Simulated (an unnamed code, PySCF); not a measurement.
C2H10OSi3, SMILES O=C[Si@H]([SiH3])C[SiH3].

The structure is a stationary point at B3LYP-D3(BJ)/def2-SVP. The structure was generated by enumeration; whether it is a known compound was not checked. One conformer was computed; it need not be the lowest.

Vertical ionisation energy (IE) and electron affinity (EA) in eV. Rows of orbital energies are one-electron estimates. Where ΔSCF, EOM or ADC give a negative EA the extra electron is unbound and the value depends on the basis.

| level | IE | EA |
|---|---|---|
| −ε(HOMO), −ε(LUMO), HF/def2-TZVP (PySCF) | 10.37 | -2.16 |
| −ε(HOMO), −ε(LUMO), PBE/def2-TZVP (PySCF) | 5.60 | 2.83 |
| ΔSCF, CAM-B3LYP/def2-SVPD (unnamed code), final states of multiplicity 2 and 2 | 9.18 | -0.03 |
| ΔSCF, PBE/def2-SVPD (unnamed code), final states of multiplicity 2 and 2 | 8.66 | 0.18 |

Q: What vertical singlet–triplet gap does ΔSCF give with CAM-B3LYP/def2-SVPD (unnamed code) and with PBE/def2-SVPD (unnamed code)? (An estimate is asked for; the answer gives what the named calculation found.)

A: 2.56 and 2.46 eV (triplet above singlet where positive).
